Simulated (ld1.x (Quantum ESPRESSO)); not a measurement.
**BLYP PAW dataset for O, non-relativistic all-electron reference.**

ld1.x (Quantum ESPRESSO) 7.5 was run on this input:

```
&input
   title='O', zed=8., rel=0, dft='BLYP', iswitch=3,
   config='[He] 2s2 2p3 3d-2',
   nld=3, rlderiv=1.40, eminld=-5.0, emaxld=5.0, deld=0.02
 /
 &inputp
   pseudotype=3, lpaw=.true., tm=.true., lloc=-1, rcloc=1.00,
   nlcc=.false.,
   which_augfun='BESSEL', rmatch_augfun=0.65,
   file_pseudopw='O.UPF', file_wfcaegen='ae.wfc', file_wfcncgen='nc.wfc', file_beta='beta', file_chi='chi', file_wfcusgen='us.wfc'
 /
6
2S  1  0   2.00   0.00  0.65  0.85  0.0
2S  1  0   0.00  -2.55  0.65  0.85  0.0
2P  2  1   3.00   0.00  1.10  1.30  0.0
2P  2  1   0.00   3.20  1.10  1.30  0.0
3D  3  2  -2.00  -0.20  0.75  1.00  0.0
3D  3  2  -2.00   2.05  0.75  1.00  0.0
 &test
   configts(1)='2s2 2p3'
 /
```

Command:

```bash
ld1.x < O.in > O.out
```

Resulting log (shortened: banner, matrices, multipoles, cross overlaps and the repeated all-electron block are left out):

```
Program LD1 v.7.5
     --------------------------- All-electron run ----------------------------

     O

     atomic number is  8.00
     dft =BLYP   lsd =0 sic =0 latt =0  beta=0.20 tr2=1.0E-14
     Exchange-correlation= BLYP
                           (   1   3   1   3   0   0   0)
     mesh =1095 r(mesh) =  99.04343 a.u. xmin = -7.00 dx = 0.01250
     1 Ry =  13.60569312 eV

     n l     nl                  e(Ry)          e(Ha)          e(eV)
     1 0     1S 1( 2.00)       -39.2406       -19.6203      -533.8958
     2 0     2S 1( 2.00)        -2.9015        -1.4507       -39.4765
     2 1     2P 1( 3.00)        -1.7980        -0.8990       -24.4632

     final scf error:  2.9E-15 reached in  26 iterations

     Etot =    -148.839970 Ry,     -74.419985 Ha,   -2025.070960 eV

     Ekin =     148.489090 Ry,      74.244545 Ha,    2020.296987 eV
     Encl =    -345.079529 Ry,    -172.539765 Ha,   -4695.046179 eV
     Eh   =      63.561738 Ry,      31.780869 Ha,     864.801504 eV
     Exc  =     -15.811269 Ry,      -7.905634 Ha,    -215.123272 eV

     normalization and overlap integrals

     s(1S/1S) =  1.000000  <r> =   0.1997  <r2> =    0.0539  r(max) =   0.1298
     s(2S/2S) =  1.000000  <r> =   1.0867  <r2> =    1.4205  r(max) =   0.8569
     s(2P/2P) =  1.000000  <r> =   1.1103  <r2> =    1.5791  r(max) =   0.7753

     ------------------------ End of All-electron run ------------------------

     --------------------- Generating PAW atomic setup --------------------

      Generating local potential from pseudized AE potential:
      Matching radius rcloc =   1.0000

      Local pseudo, rcloc= 0.996 Estimated cut-off energy=    23.82 Ry

      Computing core charge for PAW:

       r > 0.34 : true rho core
       r < 0.34 : rho core = a sin(br)/r    a=  12.03  b=   7.46

      Integrated core pseudo-charge :   0.81
      Wfc-us  2S rcutus= 0.857  Estimated cut-off energy=    60.56 Ry
      Wfc-us  2S rcutus= 0.857  Estimated cut-off energy=    61.15 Ry
      Wfc-us  2P rcutus= 1.311  Estimated cut-off energy=    45.75 Ry
      Wfc-us  2P rcutus= 1.311  Estimated cut-off energy=    90.95 Ry
      Wfc-us  3D rcutus= 0.996  Estimated cut-off energy=   103.22 Ry
      Wfc-us  3D rcutus= 0.996  Estimated cut-off energy=   105.36 Ry

     Required augmentation: BESSEL   radius:    0.650000
     Suggested rho cutoff for augmentation: 234.37 Ry

     Estimated PAW energy =  -40.076446 Ryd

     ------------------- End of pseudopotential generation -------------------

     Computing logarithmic derivative in   1.40400
     Computing logarithmic derivative in   1.40400
     Computing the partial wave expansion
     R is outside the sphere for l=    0 j= 0.00
     R is outside the sphere for l=    0 j= 0.00
     R is outside the sphere for l=    1 j= 0.00
     R is outside the sphere for l=    1 j= 0.00
     R is outside the sphere for l=    2 j= 0.00
     R is outside the sphere for l=    2 j= 0.00

     ---------------------- Testing the pseudopotential ----------------------

     O

     atomic number is  8.00   valence charge is  6.00
     dft = SLA  LYP  B88  BLYP   lsd =0 sic =0 latt =0  beta=0.20 tr2=1.0E-14
     mesh =1095 r(mesh) =  99.04343 xmin = -7.00 dx = 0.01250

     n l     nl             e AE (Ry)        e PS (Ry)    De AE-PS (Ry)
     1 0     2S   1( 2.00)       -2.90147       -2.90317        0.00170
     2 1     2P   1( 3.00)       -1.79801       -1.79943        0.00142

     eps = 9.3E-15  iter = 13

     Etot =    -148.839970 Ry,     -74.419985 Ha,   -2025.070960 eV
     Etotps =   -40.079498 Ry,     -20.039749 Ha,    -545.309355 eV

     Ekin =      32.052871 Ry,      16.026435 Ha,     436.101525 eV
     Encl =     -77.149715 Ry,     -38.574857 Ha,   -1049.675346 eV
     Ehrt =      20.824354 Ry,      10.412177 Ha,     283.329769 eV
     Ecxc =     -15.807008 Ry,      -7.903504 Ha,    -215.065302 eV

     ---------------------- End of pseudopotential test ----------------------
```

Generation and configuration tests took about 1.4 s on one core of a shared server CPU.

Transferability test of the new file with ld1.x, input:

```
&input
   title='O', zed=8., rel=0, dft='BLYP', iswitch=2,
   config='[He] 2s2 2p3 3d-2'
 /
 &test
   file_pseudo='O.UPF', nconf=8,
   configts(1)='2s2 2p3',
   configts(2)='2s2 2p4',
   configts(3)='2s2 2p2',
   configts(4)='2s2 2p1',
   configts(5)='2s1 2p5',
   configts(6)='2s2 2p4.3',
   configts(7)='2s2 2p0',
   configts(8)='2s2 2p3.5'
 /
```

```bash
ld1.x < O.test.in > O.test.out
```

Pseudopotential blocks of its output, shortened (energy terms left out; the distinct warnings before each block abridged to one line each):

```
     ---------------------- Testing the pseudopotential ----------------------

     n l     nl             e AE (Ry)        e PS (Ry)    De AE-PS (Ry)
     1 0     2S   1( 2.00)       -2.90147       -2.90317        0.00170
     2 1     2P   1( 3.00)       -1.79801       -1.79943        0.00142

     eps = 8.7E-15  iter = 12

     Etot =    -148.839970 Ry,     -74.419985 Ha,   -2025.070960 eV
     Etotps =   -40.079498 Ry,     -20.039749 Ha,    -545.309353 eV

     ---------------------- End of pseudopotential test ----------------------

          ---------------------- Testing the pseudopotential ----------------------

     n l     nl             e AE (Ry)        e PS (Ry)    De AE-PS (Ry)
     1 0     2S   1( 2.00)       -1.74810       -1.74954        0.00144
     2 1     2P   1( 4.00)       -0.66374       -0.66473        0.00099

     eps = 6.1E-15  iter = 21

     Etot =    -150.048027 Ry,     -75.024014 Ha,   -2041.507413 eV
     Etotps =   -41.287550 Ry,     -20.643775 Ha,    -561.745738 eV
     dEtot_ae =      -1.208057 Ry
     dEtot_ps =      -1.208052 Ry,   Delta E=      -0.000005 Ry

     ---------------------- End of pseudopotential test ----------------------

          ---------------------- Testing the pseudopotential ----------------------

     n l     nl             e AE (Ry)        e PS (Ry)    De AE-PS (Ry)
     1 0     2S   1( 2.00)       -4.27519       -4.27715        0.00196
     2 1     2P   1( 2.00)       -3.18165       -3.18342        0.00177

     eps = 9.4E-15  iter = 17

     Etot =    -146.369263 Ry,     -73.184631 Ha,   -1991.455274 eV
     Etotps =   -37.608846 Ry,     -18.804423 Ha,    -511.694420 eV
     dEtot_ae =       2.470707 Ry
     dEtot_ps =       2.470652 Ry,   Delta E=       0.000055 Ry

     ---------------------- End of pseudopotential test ----------------------

          Warning: convergence not achieved
     ---------------------- Testing the pseudopotential ----------------------

     n l     nl             e AE (Ry)        e PS (Ry)    De AE-PS (Ry)
     1 0     2S   1( 2.00)       -5.83106       -5.83385        0.00279
     2 1     2P   1( 1.00)       -4.78140       -4.78265        0.00125

     eps = 6.7E-13  iter =201

     Etot =    -142.404669 Ry,     -71.202334 Ha,   -1937.514222 eV
     Etotps =   -33.644012 Ry,     -16.822006 Ha,    -457.750106 eV
     dEtot_ae =       6.435302 Ry
     dEtot_ps =       6.435486 Ry,   Delta E=      -0.000184 Ry

     ---------------------- End of pseudopotential test ----------------------

          ---------------------- Testing the pseudopotential ----------------------

     n l     nl             e AE (Ry)        e PS (Ry)    De AE-PS (Ry)
     1 0     2S   1( 1.00)       -1.78098       -1.78205        0.00107
     2 1     2P   1( 5.00)       -0.69312       -0.69395        0.00084

     eps = 1.8E-15  iter = 20

     Etot =    -148.961911 Ry,     -74.480956 Ha,   -2026.730050 eV
     Etotps =   -40.201639 Ry,     -20.100820 Ha,    -546.971166 eV
     dEtot_ae =      -0.121941 Ry
     dEtot_ps =      -0.122141 Ry,   Delta E=       0.000200 Ry

     ---------------------- End of pseudopotential test ----------------------

          ---------------------- Testing the pseudopotential ----------------------

     n l     nl             e AE (Ry)        e PS (Ry)    De AE-PS (Ry)
     1 0     2S   1( 2.00)       -1.45602       -1.45731        0.00129
     2 1     2P   1( 4.30)       -0.38149       -0.38229        0.00080

     eps = 7.4E-15  iter = 22

     Etot =    -150.204046 Ry,     -75.102023 Ha,   -2043.630158 eV
     Etotps =   -41.443607 Ry,     -20.721803 Ha,    -563.868997 eV
     dEtot_ae =      -1.364076 Ry
     dEtot_ps =      -1.364109 Ry,   Delta E=       0.000033 Ry

     ---------------------- End of pseudopotential test ----------------------
```

The test run then stopped with an error in new_paw_hamiltonian: “negative rho”.
